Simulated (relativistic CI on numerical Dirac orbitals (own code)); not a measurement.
Forbidden transitions in Sg CI

Computed by Dirac-Coulomb-Breit CI, separate exchange-only KLI orbitals for each configuration, model QED (radiative potential, 1s self-energy scaled to tabulated hydrogen-like ionisation energies), unscaled Slater integrals (own radial code, finite nucleus).

Configurations in the expansion (outside the closed core 1s2): 2s2 2p2, 2s 2p3, 2p4, 2s2 2p 3s, 2s2 2p 3p, 2s2 2p 3d, 2p3 3s, 2p3 3p, 2s 2p2 3s, 2p3 3d, 2s 2p2 3p, 2s2 2p 4s, 2s 2p2 3d, 2s2 2p 4p, 2s2 2p 4d, 2s2 2p 4f. Levels of other configurations are missing.

| λ vac (Å) | Lower | Upper | Type | A (s⁻¹) | log gf |
| --- | --- | --- | --- | --- | --- |
| 0.3438 | 2s2 2p2 3P_0 [1] | 2s2 2p 4f 3F_2 [76] | E2 | 5.23e+13 | -2.33 |
| 0.3466 | 2s2 2p2 3P_0 [1] | 2s2 2p 4p 3D_2 [69] | E2 | 7.82e+12 | -3.15 |
| 0.4167 | 2s2 2p2 3P_0 [1] | 2s 2p2 3d 3D_2 [39] | E2 | 1.73e+14 | -1.65 |
| 0.4176 | 2s2 2p2 1D_2 [3] | 2s 2p2 3d 5D_4 [119] | E2 | 4.88e+12 | -2.94 |
| 0.4222 | 2s2 2p2 3P_1 [2] | 2s 2p2 3d 3F_2 [110] | E2 | 4.13e+13 | -2.26 |
| 0.4223 | 2s2 2p2 1D_2 [3] | 2s 2p2 3d 3G_3 [112] | E2 | 3.83e+13 | -2.14 |
| 0.4243 | 2s2 2p2 1D_2 [3] | 2s 2p2 3d 3G_4 [99] | E2 | 1.01e+14 | -1.61 |
| 0.4246 | 2s2 2p2 3P_0 [1] | 2s 2p2 3d 3D_2 [35] | E2 | 1.03e+14 | -1.86 |
| 0.4246 | 2s2 2p2 3P_1 [2] | 2s 2p2 3d 5F_3 [96] | E2 | 7.15e+13 | -1.87 |
| 0.4312 | 2s2 2p2 3P_1 [2] | 2s2 2p 3p 3P_2 [81] | E2 | 5.25e+12 | -3.14 |
| 0.4314 | 2s2 2p2 1D_2 [3] | 2s2 2p 3p 3P_2 [81] | E2 | 1.22e+13 | -2.77 |
| 0.4320 | 2s2 2p2 3P_1 [2] | 2s2 2p 3p 3D_3 [79] | E2 | 9.95e+12 | -2.71 |
| 0.4322 | 2s2 2p2 1D_2 [3] | 2s2 2p 3p 1P_1 [80] | E2 | 1.51e+13 | -2.90 |
| 0.4322 | 2s2 2p2 1D_2 [3] | 2s2 2p 3p 3D_3 [79] | E2 | 6.76e+12 | -2.88 |
| 0.4340 | 2s2 2p2 3P_0 [1] | 2s2 2p 3p 3D_2 [28] | E2 | 1.37e+13 | -2.71 |
| 0.4344 | 2s 2p3 3P°_2 [4] | 2s 2p2 3p 3F°_4 [89] | E2 | 1.38e+13 | -2.46 |
| 0.4349 | 2s 2p3 3P°_2 [4] | 2s 2p2 3p 5D°_3 [87] | E2 | 3.74e+12 | -3.13 |
| 0.4446 | 2s2 2p2 3P_1 [2] | 2s2 2p 4f 3D_3 [78] | E2 | 5.10e+13 | -1.98 |
| 0.4447 | 2s2 2p2 1D_2 [3] | 2s2 2p 4f 3G_4 [77] | E2 | 5.92e+13 | -1.80 |
| 0.6103 | 2s2 2p2 3P_2 [6] | 2s2 2p 3p 1P_1 [80] | E2 | 1.06e+13 | -2.75 |
| 0.6104 | 2s2 2p2 3P_2 [6] | 2s2 2p 3p 3D_3 [79] | E2 | 1.06e+13 | -2.38 |
| 0.6113 | 2s2 2p2 1D_2 [3] | 2s2 2p 3p 3D_2 [28] | E2 | 9.25e+12 | -2.59 |
| 0.6117 | 2s 2p3 3P°_2 [4] | 2s 2p2 3p 3P°_2 [32] | E2 | 9.22e+12 | -2.59 |
| 0.6120 | 2s 2p3 5S°_2 [8] | 2s 2p2 3p 5D°_3 [87] | E2 | 8.62e+12 | -2.47 |
| 0.6122 | 2s 2p3 3D°_3 [9] | 2s 2p2 3p 3F°_4 [89] | E2 | 8.73e+12 | -2.35 |
| 0.6927 | 2s2 2p2 1D_2 [3] | 2s2 2p 3p 3P_0 [21] | E2 | 2.24e+13 | -2.79 |
| 0.6933 | 2s2 2p2 3P_2 [6] | 2s2 2p 3p 3P_1 [43] | E2 | 1.12e+13 | -2.62 |
| 0.6933 | 2s2 2p2 3P_2 [6] | 2s2 2p 3p 3D_2 [42] | E2 | 1.57e+13 | -2.25 |
| 0.6964 | 2s2 2p2 3P_1 [2] | 2s2 2p 3p 3D_1 [20] | E2 | 1.12e+13 | -2.61 |
| 0.6969 | 2s2 2p2 1D_2 [3] | 2s2 2p 3p 3D_1 [20] | E2 | 1.12e+13 | -2.61 |

Terms are leading LS components. Brackets give the number of a level in order of energy, since labels repeat. The list gives strong lines, with weight on those to low levels, among the lowest 194 of 274 levels, so that lines to higher ones, which can be the strongest, are missing. Levels whose partners in the same complex of configurations lie outside the list can be far off, and so can their lines. Rates are taken at the computed energies, electric ones in the length gauge.

At this charge energies of transitions that change n are usually good to better than 1 %, and those within a shell (Δn = 0) to a few per cent.

LS names give the leading component of a level, which can be under half, so a name can repeat, a term be missing and a line seem to break the LS rules.

Cost: the calculation behind this needed 1.3 s of wall time on one thread (processor not recorded).
